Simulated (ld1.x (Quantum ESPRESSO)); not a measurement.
**Ge (Z = 32) PAW: all-electron and pseudo phase curves**

ld1.x (Quantum ESPRESSO) 7.5 input, shortened:

```
&input
   title='Ge', zed=32., rel=1, dft='PZ', iswitch=3,
   config='[Ar] 3d10 4s1 4p0'
 /
 &inputp
   pseudotype=3, lpaw=.true., tm=.true., lloc=-1, rcloc=1.25,
   nlcc=.true., new_core_ps=.true.,
   which_augfun='GAUSS', rmatch_augfun=0.45
 /
6
4S  1  0   1.00   0.00  1.60  1.85  0.0
4S  1  0   0.00  -2.10  1.60  1.85  0.0
4P  2  1   0.00   0.00  1.60  2.00  0.0
4P  2  1   0.00   3.15  1.60  2.00  0.0
3D  3  2  10.00   0.00  0.45  0.60  0.0
3D  3  2   0.00  -3.85  0.45  0.60  0.0
 &test
   configts(1)='3d10 4s1 4p0'
 /
```

The phase is arctan(r·u′/u) with u = r·R(r), unwrapped; energies in Ry, scanned from -7 to 5 Ry. A pole is an energy at which the radial function vanishes at the test radius. The pseudo phase is shifted by a multiple of π to meet the all-electron one at the reference energy, and phase errors are pseudo minus all-electron; the curves can meet again beyond the range given. Levels narrower than the energy grid can be missing from the lists of poles.

Q: For each channel, where are the poles, and over which energies does the pseudopotential scatter like the atom?

A:

```
channel  radius (bohr)  reference energy (Ry)  poles, all-electron  poles, pseudo  unbroken range about the reference energy with phases within 0.05 rad  phase error 1 Ry above the reference energy (rad)
      s           2.21                  -3.01                -1.35   -1.36, -0.06                                                             below -0.1                                             -0.000
      p           2.21                  -2.24                 0.03           0.02                                                              below 4.8                                             -0.000
      d           2.21                  -4.67          -4.62, 2.44    -4.62, 2.43                                                        the whole range                                             -0.000
```

Phases in the d channel:

```tsv
E (Ry)	all-electron	pseudo
-7.00	1.365	1.365
-6.74	1.358	1.358
-6.48	1.351	1.351
-6.22	1.343	1.343
-5.96	1.334	1.334
-5.70	1.322	1.322
-5.44	1.306	1.306
-5.18	1.279	1.279
-4.92	1.206	1.206
-4.66	-1.355	-1.355
-4.40	-1.762	-1.762
-4.14	-1.811	-1.811
-3.88	-1.839	-1.839
-3.62	-1.864	-1.864
-3.36	-1.888	-1.888
-3.10	-1.915	-1.915
-2.84	-1.946	-1.946
-2.58	-1.984	-1.984
-2.32	-2.032	-2.032
-2.06	-2.094	-2.094
-1.80	-2.178	-2.178
-1.54	-2.298	-2.299
-1.28	-2.479	-2.480
-1.02	-2.758	-2.759
-0.76	-3.154	-3.156
-0.50	-3.590	-3.592
-0.24	-3.935	-3.937
0.02	-4.164	-4.166
0.28	-4.315	-4.316
0.54	-4.417	-4.418
0.80	-4.491	-4.492
1.06	-4.547	-4.547
1.32	-4.590	-4.591
1.58	-4.626	-4.627
1.84	-4.657	-4.657
2.10	-4.683	-4.683
2.36	-4.706	-4.706
2.62	-4.727	-4.728
2.88	-4.747	-4.748
3.14	-4.766	-4.767
3.40	-4.785	-4.786
3.66	-4.804	-4.805
3.92	-4.824	-4.824
4.18	-4.845	-4.845
4.44	-4.868	-4.868
4.70	-4.893	-4.894
4.96	-4.923	-4.923
```

The calculation behind this needed 1 s on one thread (processor not recorded).
